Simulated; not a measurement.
Ionisation ladder of antimony, from Sb44+ to Sb50+. Each ion is in the ground configuration listed by NIST, and IE = E(next ion) - E(this ion), with E = 0 for the bare nucleus. All-electron calculation, Dirac Kohn-Sham, BLYP, spin-unpolarised, spherical densities, finite nucleus; open shells fill j = l - 1/2 first; Fermi nuclear charge, rms radius 4.6802 fm. Program: a radial shooting solver on a logarithmic mesh with Libxc functionals.

species  configuration  IE, Delta-SCF (eV)  -e(HOMO) (eV)   HOMO  IE, NIST (eV)    kind  error (eV)
Sb44+     [He] 2s2 2p3              7392.5         7280.4  2p3/2           7390  theory        +2.5
Sb45+     [He] 2s2 2p2              7907.7         7789.3  2p1/2           7887  theory       +20.7
Sb46+     [He] 2s2 2p1              8144.5         8026.1  2p1/2           8140  theory        +4.5
Sb47+         [He] 2s2              8485.3         8389.2  2s1/2           8455  theory       +30.3
Sb48+         [He] 2s1              8669.6         8580.3  2s1/2         8669.5  theory        +0.2
Sb49+             [He]               35867          35460  1s1/2        35710.0  theory      +156.6
Sb50+              1s1               36628          36267  1s1/2        36668.2  theory       -39.7

Reference values: NIST Atomic Spectra Database (exp. = measured, semi-emp. = semi-empirical, theory = theoretical value adopted there). The ionisation energy per charge of the ion left behind rises most, in proportion, at Sb49+ ([He]), from 176.93 to 717.33 eV. Spin polarisation and multiplet splitting are left out, so open shells lie too high by an amount that depends on their filling.

Beside tabulated values, note that spin-unpolarised runs miss the spin-polarisation part of the exchange energy of open shells.

Timing: 7 timed runs behind this took 0.01 to 0.03 s of wall time each (median 0.03 s), on one thread (processor not recorded).
